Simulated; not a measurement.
Bond length: PBE against PBE0 for 8 species with O–Si bonds (Å; each level at its own relaxed geometries; where no basis is named, def2-SVP; DFT functionals carry a dispersion term only where D3 is named).

| species | quantity | PBE | PBE0 | PBE − PBE0 |
|---|---|---|---|---|
| Si(Vi)(OMe)3, singlet | mean O–Si bond | 1.670 | 1.652 | +0.018 |
| Si(Me)(OEt)2H, singlet | mean O–Si bond | 1.682 | 1.665 | +0.018 |
| Si(OEt)4, singlet | mean O–Si bond | 1.662 | 1.644 | +0.018 |
| Si(OMe)4, singlet | mean O–Si bond | 1.660 | 1.643 | +0.018 |
| Al(Me)2(OSi(OH)3), singlet | mean O–Si bond | 1.665 | 1.648 | +0.018 |
| disilicic acid, singlet | mean O–Si bond | 1.665 | 1.647 | +0.018 |
| Si(Me)2(OMe)2, singlet | mean O–Si bond | 1.682 | 1.665 | +0.018 |
| [(Cl3Si)2OH]+, singlet | mean O–Si bond | 1.832 | 1.811 | +0.021 |

Over these rows PBE lies above PBE0 in 8 and below it in 0. Mean signed difference +0.018 Å (median +0.018), mean absolute 0.018 Å. Range: +0.018 (Si(Vi)(OMe)3, singlet) to +0.021 ([(Cl3Si)2OH]+, singlet); nearest: Si(Vi)(OMe)3, singlet; Si(Me)(OEt)2H, singlet; Si(OEt)4, singlet; Si(OMe)4, singlet; Al(Me)2(OSi(OH)3), singlet; disilicic acid, singlet; Si(Me)2(OMe)2, singlet.

PBE0 is itself an approximate functional, so these are differences between two approximations. How the rows were picked: each rests on the lowest structure that PBE0 found for a species, here main-group singlets alone whose bonds of this kind lie within 0.06 Å of each other, and only if it has the bonds drawn (isomer and cluster sets apart). 8 such values of this class stand on points that pass the checks (modes over 15 cm⁻¹, clear bonding, no singlet with degenerate open orbitals and, where defined, T1 under 0.022 for singlets or 0.03 for open shells and <S²> within 0.1 of the pure value); species with a large T1 in CCSD(T) are not taken. For 8 of them PBE reaches like points (same bonds, angles within 12°, torsions within 30°, angle sums at three-coordinate atoms within 8°) that pass too. All of them are shown. Differences are taken before rounding.
